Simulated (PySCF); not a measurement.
C7H5FO (charge -1 and doublet state).
Structure used (GFN2-xTB), in Å, numbered top down from 1:
```
atom  x, y, z in Å
O1    -3.075   -1.026   -0.140
C2    -2.326   -0.018   -0.095
C3    -0.918   -0.017   -0.039
C4    -0.153   -1.226   -0.026
C5     1.212   -1.224    0.029
C6     1.935   -0.025    0.076
C7     1.226    1.184    0.065
C8    -0.137    1.172    0.010
F9    -0.782    2.394    0.000
H10   -2.793    0.991   -0.097
H11   -0.712   -2.150   -0.063
H12    1.754   -2.164    0.038
H13    3.016   -0.024    0.120
H14    1.751    2.132    0.100
```

The hyperfine couplings belong to this conformer and change with its torsions.

Identity: `[O-][CH]c1ccccc1F` [radical] (charge -1).

Computed, not measured: UKS B3LYP, pcH-1 on C F H O, non-relativistic, mean-field spin-orbit, GIAO (PySCF). Whether the extra electron is bound in the gas phase wasn't checked; a finite basis holds it in any case. Couplings are sensitive to structure, and on GFN2-xTB geometries they can be far from those on DFT ones, by a factor of two or more for some ions and for spin on atoms past the first row. No stability test was run, so a lower SCF solution isn't excluded.

Principal values of hyperfine tensors in MHz (contact and dipolar terms together), for some of the nuclei:

```
atom  isotope       A1      A2      A3
  C6      13C     0.76    2.35   81.20
  C5      13C   -31.78  -16.55  -14.39
  O1      17O  -100.83   18.98   20.56
 H10       1H   -25.86  -19.85   -6.35
  C7      13C   -17.44  -14.47  -13.15
 H11       1H   -20.09  -16.28   -7.27
  C4      13C    -2.40   -1.93   47.24
  F9      19F   -12.78   -5.26   49.60
```

Split each tensor into its isotropic and traceless parts, and turn a_iso into mT with g = 2.0039.

a_iso = (A1 + A2 + A3)/3, Ti = Ai − a_iso; 1 mT corresponds to 28.047 MHz.

```tsv
atom	a_iso (MHz)	a_iso (mT)	T1	T2	T3
C6	28.10	1.002	-27.34	-25.75	53.10
C5	-20.91	-0.745	-10.88	4.36	6.52
O1	-20.43	-0.728	-80.41	39.41	40.99
H10	-17.35	-0.619	-8.51	-2.49	11.00
C7	-15.02	-0.536	-2.42	0.55	1.87
H11	-14.54	-0.519	-5.54	-1.73	7.28
C4	14.30	0.510	-16.71	-16.23	32.93
F9	10.52	0.375	-23.30	-15.78	39.08
```

What spin density at the nucleus of C4 lies behind its contact coupling (g_N = 1.40482)?

a_FC = (2μ0/3) gₑ μB g_N μN ρ(0)/(2S·h) = 800.24 MHz × g_N × ρ(0)/(2S), with ρ in bohr⁻³. With a_FC = 14.30 MHz and 2S = 1, ρ(0) = 0.01272 bohr⁻³.

H13 (1H, g_N = 5.58569) isn't in the table. Its spin density at the nucleus is -0.00504 bohr⁻³. What is its contact coupling?

By the same relation, a_FC = -22.5 MHz. Its full tensor has the principal values -36.39, -21.75, -9.45 MHz.

Name the largest traceless tensor T of the table and describe it.

O1: -80.4, 39.4, 41.0 MHz, axial, in the ratio +1:+1:−2.

What first-order splitting does C5 cause when the field lies along A1, A2 or A3 of its tensor (g taken as isotropic, no quadrupole term)?

2 lines (I = 1/2), spaced by |A_i|/(g × 13.996): 1.13, 0.59, 0.51 mT along the axes of A1, A2 and A3.

The SMILES draws the unpaired electron on C2; the largest computed Mulliken spin population is on C6 (0.34 against 0.19).

The PySCF run behind this (14 atoms in its input) needed 84 s of wall time on one thread of Arm Neoverse V2, with a peak memory of 1 GiB. The host was shared with other jobs, which can slow a run.
